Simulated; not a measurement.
Values are calculated unless marked as measured or tabulated.
Ionisation of the dubnium ion Db+, [Rn] 5f14 6d2 7s2, to Db2+, [Rn] 5f14 6d2 7s1, under several functionals. Dirac Kohn-Sham, spin-unpolarised, spherical densities, finite nucleus; open shells fill j = l - 1/2 first; a radial shooting solver on a logarithmic mesh with Libxc functionals. Known Delta-SCF values: OLYP 16.400 eV. What does PBE give, and what is its highest occupied eigenvalue?

Answer. 16.769 eV by Delta-SCF; the 6d3/2 eigenvalue is -11.186 eV. NIST: 14 eV (theoretical).

Beside tabulated values, note that spin-unpolarised runs miss the spin-polarisation part of the exchange energy of open shells.

Time and hardware: 12 timed runs behind this took 0.2 to 0.22 s of wall time each (median 0.21 s), on one thread (processor not recorded).
